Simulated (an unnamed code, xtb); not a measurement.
One start, two levels: Cl2H6Si3 (intended: SMILES [SiH3][Si]([SiH3])(Cl)Cl), bond Si1-H8 stretched by 0.5 A.

```xyz
11

Si    -0.9044     1.1958    -1.1023
Si     0.5848    -0.3799    -0.5730
Si     0.3262    -0.9407     1.5716
Cl     2.5203     0.3579    -0.8743
Cl     0.2788    -2.0640    -1.7779
H     -2.2613     0.6733    -0.8845
H     -0.7381     1.5688    -2.5147
H     -0.6135     2.7747     0.0398
H      1.3054    -1.9789     1.9254
H     -1.0360    -1.4538     1.7777
H      0.5379     0.2468     2.4122
```
Charge 0, spin multiplicity 1.

With GFN2-xTB in xtb the first stationary point (minimum) lies 27.8 kcal/mol below the start; the intended bonds are there; point group C2v.

Q: What does PBE0/def2-TZVP, restricted (unnamed code) give from the same start?

A: The same connectivity: the first stationary point (minimum) lies 30.4 kcal/mol below the start; the intended bonds are there; point group C2v.
Distances (Å): Si1–Si2 2.343, Si1–H6 1.487, Si1–H7 1.485, Si1–H8 1.487, Si2–Si3 2.343, Si2–Cl4 2.067, Si2–Cl5 2.066, Si3–H9 1.485, Si3–H10 1.487, Si3–H11 1.487; angles (°): Si2–Si1–H6 109.3, Si2–Si1–H7 109.1, Si2–Si1–H8 109.1, H6–Si1–H7 109.9, H6–Si1–H8 109.4, H7–Si1–H8 109.9, Si1–Si2–Si3 117.2, Si1–Si2–Cl4 107.7, Si1–Si2–Cl5 107.8, Si3–Si2–Cl4 107.8, Si3–Si2–Cl5 107.7, Cl4–Si2–Cl5 108.3, Si2–Si3–H9 109.1, Si2–Si3–H10 109.2 (the first ones only).  Bonds are judged by distance (1.2 times the sum of covalent radii, 1.32 for bridging hydrogen, 1.5 where pieces are held stiffly; atoms across a flat four-ring of two O, N, S or halogen bridges, and doubly bridged s-block atoms, are not joined).
